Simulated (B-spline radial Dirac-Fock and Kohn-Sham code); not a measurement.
# The free curium atom: differential elastic cross section for electrons at 300 eV

Model: relativistic (Dirac) partial waves in the static field of the Dirac-Fock atom with Furness-McCarthy exchange, without polarisation or absorption potentials. Program: an atomic code on a B-spline grid.

```
θ (°)  dσ/dΩ (Å²/sr)  Sherman function
    0           51.7             0.000
    1           50.6            -0.001
    2           47.2            -0.001
    3           42.2            -0.002
    5           29.9            -0.003
    7           18.5            -0.006
   10           7.74            -0.012
   15           2.21            -0.013
   20           1.66             0.026
   25           1.58             0.057
   30           1.21             0.083
   40          0.223             0.184
   50         0.0943            -0.364
   60          0.413            -0.119
   70          0.354            -0.050
   80         0.0837             0.104
   90         0.0195             0.399
  100         0.0793            -0.090
  110         0.0615            -0.259
  120         0.0422            -0.306
  130         0.0940            -0.049
  140         0.0884             0.009
  150        0.00722             0.122
  160         0.0682            -0.023
  170          0.327            -0.007
  180          0.485             0.000
```

Question: What integrated cross sections go with this distribution?

Answer: The total elastic cross section is 5.39 Å², the first transport cross section 1.43 Å² and the second, weighted with (3/2) sin²θ, 2.05 Å². The mean deflection is ⟨1 − cos θ⟩ = 0.265, and 8.3 % of the collisions scatter beyond 90°.

On this grid of angles the cross section has minima near 50°, 90°, 120°, 150°, from interference among the few low partial waves with large phase shifts.

Phase shifts modulo π (rad) for κ = −1 to −5: 1.537, -0.942, -0.326, -0.068, -0.110.

Values without a named source are computed, but for edge energies of neutral atoms, which are taken from tables.
